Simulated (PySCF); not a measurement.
Molfile (atoms numbered from 1):
```
C5H15NSi3
     RDKit          3D

 24 24  0  0  0  0  0  0  0  0999 V2000
    2.0113    1.5354    0.0630 C   0  0  0  0  0  0  0  0  0  0  0  0
    1.2822    0.4717   -0.2520 C   0  0  0  0  0  0  0  0  0  0  0  0
    1.6366   -0.3896   -1.4304 C   0  0  0  0  0  0  0  0  0  0  0  0
    0.1058   -0.0105    0.5160 C   0  0  2  0  0  0  0  0  0  0  0  0
   -1.0745   -0.1509   -0.3064 N   0  0  0  0  0  0  0  0  0  0  0  0
   -1.6071    1.3495   -1.0144 Si  0  0  0  0  0  4  0  0  0  0  0  0
   -1.8784   -1.6730   -0.4570 Si  0  0  0  0  0  4  0  0  0  0  0  0
   -0.1487    0.5451    1.9276 C   0  0  0  0  0  0  0  0  0  0  0  0
    0.5332   -1.2005    1.9452 Si  0  0  0  0  0  4  0  0  0  0  0  0
    2.8709    1.8174   -0.5220 H   0  0  0  0  0  0  0  0  0  0  0  0
    1.7841    2.1764    0.8958 H   0  0  0  0  0  0  0  0  0  0  0  0
    2.4145    0.0729   -2.0326 H   0  0  0  0  0  0  0  0  0  0  0  0
    0.7601   -0.5617   -2.0516 H   0  0  0  0  0  0  0  0  0  0  0  0
    1.9915   -1.3599   -1.0810 H   0  0  0  0  0  0  0  0  0  0  0  0
   -0.7770    1.6959   -2.1740 H   0  0  0  0  0  0  0  0  0  0  0  0
   -1.4986    2.4081   -0.0098 H   0  0  0  0  0  0  0  0  0  0  0  0
   -2.9963    1.1532   -1.4181 H   0  0  0  0  0  0  0  0  0  0  0  0
   -2.7229   -1.6001   -1.6452 H   0  0  0  0  0  0  0  0  0  0  0  0
   -2.6962   -1.9680    0.7294 H   0  0  0  0  0  0  0  0  0  0  0  0
   -0.8515   -2.7104   -0.6041 H   0  0  0  0  0  0  0  0  0  0  0  0
    0.4316    1.3968    2.2498 H   0  0  0  0  0  0  0  0  0  0  0  0
   -1.2007    0.6780    2.1445 H   0  0  0  0  0  0  0  0  0  0  0  0
    1.9554   -1.3601    2.2047 H   0  0  0  0  0  0  0  0  0  0  0  0
   -0.3371   -2.2959    2.3302 H   0  0  0  0  0  0  0  0  0  0  0  0
  1  2  2  0
  2  3  1  0
  2  4  1  0
  4  5  1  6
  5  6  1  0
  5  7  1  0
  4  8  1  0
  8  9  1  0
  9  4  1  0
  1 10  1  0
  1 11  1  0
  3 12  1  0
  3 13  1  0
  3 14  1  0
  6 15  1  0
  6 16  1  0
  6 17  1  0
  7 18  1  0
  7 19  1  0
  7 20  1  0
  8 21  1  0
  8 22  1  0
  9 23  1  0
  9 24  1  0
M  END
```

[PySCF: shielding tensors at PBE0/pcSseg-1 (GIAO); geometry from GFN2-xTB; no relativistic terms; gas phase; a single conformation; rapidly exchanging positions averaged]

Predict the 2D correlation tables (HSQC, COSY, HMBC).

Answers



HSQC (one-bond C–H):
| δH | δC |
| --- | --- |
| 5.03 (H10) | 114.7 (C1) |
| 4.95 (H11) | 114.7 (C1) |
| 2.13 (H12/H13/H14) | 26.2 (C3) |
| 1.84 (H21) | 9.2 (C8) |
| 0.66 (H22) | 9.2 (C8) |

COSY cross peaks (H two or three bonds apart, from the bond graph; peaks can be absent where the dihedral angle is near 90°):
| δH | δH |
| --- | --- |
| 5.03 (H10) | 4.95 (H11) |
| 3.59 (H24) | 2.57 (H23) |
| 3.59 (H24) | 1.84 (H21) |
| 3.59 (H24) | 0.66 (H22) |
| 2.57 (H23) | 1.84 (H21) |
| 2.57 (H23) | 0.66 (H22) |
| 1.84 (H21) | 0.66 (H22) |

HMBC (two and three bonds, from the bond graph):
| δH | δC |
| --- | --- |
| 5.03 (H10) | 154.6 (C2), 50.9 (C4), 26.2 (C3) |
| 4.95 (H11) | 154.6 (C2), 50.9 (C4), 26.2 (C3) |
| 4.63 (H15/H16/H17/H18/H19/H20) | 50.9 (C4) |
| 3.59 (H24) | 154.6 (C2), 50.9 (C4), 9.2 (C8) |
| 2.57 (H23) | 154.6 (C2), 50.9 (C4), 9.2 (C8) |
| 2.13 (H12/H13/H14) | 154.6 (C2), 114.7 (C1), 50.9 (C4) |
| 1.84 (H21) | 154.6 (C2), 50.9 (C4) |
| 0.66 (H22) | 154.6 (C2), 50.9 (C4) |

Chemical shifts δ = σref − σ; ¹H (31.72 ppm), ¹³C (186.93 ppm) against TMS, all at this level.

Short H···H contacts in this conformer between protons four or more bonds apart (candidates for NOE cross peaks, intensity ∝ r⁻⁶): H11···H21 2.07 Å, H10···H12 2.35 Å, H13···H15 2.73 Å, H16···H22 2.78 Å.

Shifts are as computed. Against solution values, carbons near 30 ppm lie about +3 ppm off and those near 130 ppm about +5 ppm. Of 1309 compounds with measured shifts, 239 miss one by over three times the rms of a fit or turn the order of signals round; such compounds aren't used in these exercises.

Cost: the PBE0/pcSseg-1 NMR shielding run behind this (24 atoms in its input) needed 2.1 min (wall time) on one thread of Arm Neoverse N1, with a peak memory of 1.1 GiB. The host was shared with other jobs, which can slow a run.
